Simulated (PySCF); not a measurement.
Fill in the blanks.

Compound: C5H15FSi3.
Cartesian coordinates in Å at the GFN2-xTB level; atoms count from 1:
```xyz
24
C5H15FSi3 angstrom
C      3.5230   -0.2746    0.9194
Si     2.7483   -0.4836   -0.7970
C      1.0147   -1.2578   -0.6324
Si    -0.2617   -0.1951    0.2838
C     -2.0003   -0.9861    0.3293
C     -3.0541    0.1250    0.4047
Si    -2.6026    1.4978   -0.8355
C     -0.6875    1.4122   -0.6926
F     -0.2004    2.5306   -0.0006
H      3.5689   -1.2177    1.4564
H      4.5357    0.1093    0.8460
H      2.9510    0.4222    1.5241
H      2.6614    0.8127   -1.4779
H      3.5858   -1.3816   -1.6097
H      0.6397   -1.4780   -1.6319
H      1.1008   -2.2173   -0.1245
H      0.1733    0.1883    1.6350
H     -2.1630   -1.5682   -0.5804
H     -2.1221   -1.6799    1.1618
H     -3.0564    0.5403    1.4144
H     -4.0528   -0.2802    0.2383
H     -3.1157    2.8113   -0.4551
H     -3.0053    1.1332   -2.2001
H     -0.1926    1.4570   -1.6659
```

```json
{"property": "point group of the GFN2-xTB geometry", "level": "GFN2-xTB", "value": "?"}
{"property": "rotational constants A, B, C of the GFN2-xTB geometry", "level": "GFN2-xTB", "value": "?"}
{"property": "dipole moment", "level": "PBE0/pcSseg-1", "value": "?"}
{"property": "HOMO energy", "level": "PBE0/pcSseg-1", "value": "?"}
{"property": "LUMO energy", "level": "PBE0/pcSseg-1", "value": "?"}
{"property": "13C chemical shifts (computed TMS as zero) by class", "level": "GIAO PBE0/pcSseg-1", "value": "?"}
{"property": "1H chemical shifts (computed TMS as zero) by class", "level": "GIAO PBE0/pcSseg-1", "value": "?"}
{"property": "isotropic shieldings of nuclei other than C and H, by class", "level": "GIAO PBE0/pcSseg-1", "value": "476 (F9), 348 (Si4), 380 (Si7), 395 (Si2) ppm"}
```

Electronic properties: PySCF, gas phase, density fitting. NMR classes are plain means over equivalent atoms (diastereotopic ones count apart unless rotation or inversion swaps them), as if these changed places fast; in this geometry the members of some classes differ.

**Question.** What is the dipole moment?

**Answer.** 2.29 D.

**Question.** The 1H chemical shifts (computed TMS as zero) by class?

**Answer.** 5.43 (H24), 4.66 (H17), 4.58 (H22), 4.48 (H14), 4.46 (H13), 4.13 (H23), 1.46 (H19), 1.21 (H21), 1.07 (H20), 0.46 (H18), 0.24 (H10/H11/H12), -0.09 (H16), -0.34 (H15) ppm.

**Question.** The point group of the GFN2-xTB geometry?

**Answer.** C1.

**Question.** Give the 13C chemical shifts (computed TMS as zero) by class.

**Answer.** 84.7 (C8), 13.8 (C5), 8.7 (C6), -5.0 (C3), -6.5 (C1) ppm.

**Question.** What is the LUMO energy?

**Answer.** 0.23 eV.

**Question.** What is the HOMO energy?

**Answer.** -7.51 eV.

**Question.** The rotational constants A, B, C of the GFN2-xTB geometry?

**Answer.** 1.747, 0.517, 0.456 GHz.

In atomic units the dipole is 0.90 e·bohr (1 au = 2.5417 D). The rotational constants make it an asymmetric top with κ = (2B − A − C)/(A − C) = -0.91, nearer the prolate limit (−1). With B = h/(8π²I), that is 505.379 GHz u Å² over I, the principal moments of inertia are 289.3, 978.1 and 1108.9 u Å² (most abundant isotopes); the inertial defect Ic − Ia − Ib is -158.5 u Å² (zero for a rigid planar frame, negative otherwise).

One conformer stands for the species.

Cost: the PBE0/pcSseg-1 NMR shielding run behind this (24 atoms in its input) took 1.9 min of wall time on one thread of Arm Neoverse N1, with a peak memory of 1.2 GiB. The host was shared, so the time is rough.
